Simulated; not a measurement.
All-electron atom: No71+ in [Ar] 3d10 4s2 4p1 (the NIST ground configuration). Calculated with a radial shooting solver on a logarithmic mesh with Libxc functionals: non-relativistic Kohn-Sham, TPSS, spin-polarised, spherical densities, point nucleus; open shells are filled with parallel spins first (spin-orbit coupling, left out, can overturn this in heavy ions); meta-GGA in the generalised Kohn-Sham scheme; relativity is left out, which matters for an element this heavy.

Unscreened Slater integrals over Kohn-Sham orbitals (eV). They are taken over the spin-up orbitals.

integral,value
"F0(4p,4p)",88.487
"F2(4p,4p)",45.893
"F0(4p,4s)",87.484
"G1(4p,4s)",58.137
"F0(4p,3d)",112.06
"F2(4p,3d)",32.855
"G1(4p,3d)",10.544
"G3(4p,3d)",10.742
"F0(4p,3p)",109.06
"F2(4p,3p)",36.040
"G0(4p,3p)",9.6105
"G2(4p,3p)",11.657
"F0(4s,4s)",86.601
"F0(4s,3d)",109.52
"G2(4s,3d)",9.8392
"F0(4s,3p)",106.72
"G1(4s,3p)",11.203
"F0(3d,3d)",203.43
"F2(3d,3d)",105.53
"F4(3d,3d)",68.351
"F0(3d,3p)",184.88
"F2(3d,3p)",88.106
"G1(3d,3p)",90.246
"G3(3d,3p)",61.353
"F0(3p,3p)",174.07
"F2(3p,3p)",87.768

Derived for the open shells (J is the average intra-shell exchange parameter used in DFT+U). 4p: J = F2/5 = 9.179 eV.

Timing: the run behind this needed 0.15 s on one thread (processor not recorded).
